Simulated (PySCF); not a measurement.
Finite-field polarisability of Si⁻ (silicon, charge -1)

[Ne] 3s2 3p3, high-spin 4S determinant. Computed with PySCF 2.14 in aug-cc-pVTZ-DK, with scalar relativity by spin-free X2C-1e. Frozen: [Ne]. Energy changes in a uniform field (μhartree):

```json
{"axis": "x", "F (au)": "0.0014", "HF": "-104.446", "MP2": "-102.907", "CCSD": "-104.630", "CCSD(T)": "-105.636"}
{"axis": "x", "F (au)": "0.0028", "HF": "-418.531", "MP2": "-412.118", "CCSD": "-419.118", "CCSD(T)": "-423.116"}
```

**Question.** Derive α along x at CCSD(T) from the two fields.

**Answer.** With ΔE = −αF²/2 − γF⁴/24, α = −(16 ΔE(F) − ΔE(2F))/(6F²) = 107.7 bohr³.

**Question.** And the mean polarisability at each level?

**Answer.** HF 106.5, MP2 105.0, CCSD 106.7, CCSD(T) 107.7 bohr³.

The polarisability of an anion needs two sets of diffuse s and p functions; this basis lacks them, so these values show the method and not the converged property.
